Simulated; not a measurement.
Pm14+, 47 electrons, occupied as [Kr] 4d10 5s1 (the NIST ground configuration). All-electron calculation, Dirac Kohn-Sham, AM05, spin-unpolarised, spherical densities, finite nucleus; Fermi nuclear charge, rms radius 4.962 fm. Program: a radial shooting solver on a logarithmic mesh with Libxc functionals.

Normalised radial functions P(r) = r R(r) (large component), r in bohr:

```
   r/bohr * 3d5/2 (the largest magnitude, 2.06, reaches the edge; | marks zero)
 0.001071 *
 0.001395 *
 0.001831 *
 0.002384 *
 0.003104 *
 0.004042 *
 0.005305 *
 0.006908 *
 0.008995 *
  0.01171 *
  0.01537 |*
  0.02002 |*
  0.02607 | *
  0.03394 |    *
  0.04455 |        *
  0.05801 |              *
  0.07554 |                       *
  0.09836 |                                  *
   0.1291 |                                              *
   0.1681 |                                                      *
   0.2189 |                                                      *
    0.285 |                                             *
   0.3712 |                             *
   0.4872 |             *
   0.6344 |    *
    0.826 |*
    1.076 *
    1.412 *
    1.838 *
    2.394 *
    3.117 *
```

3d5/2: eigenvalue -1291.8 eV, 0 radial nodes, <r> = 0.238 bohr, 90 % of the charge inside 0.371 bohr.

Timing: the calculation behind this took 0.12 s of wall time on one thread of Intel Xeon Platinum 8488C. The host was shared, so the time is rough.
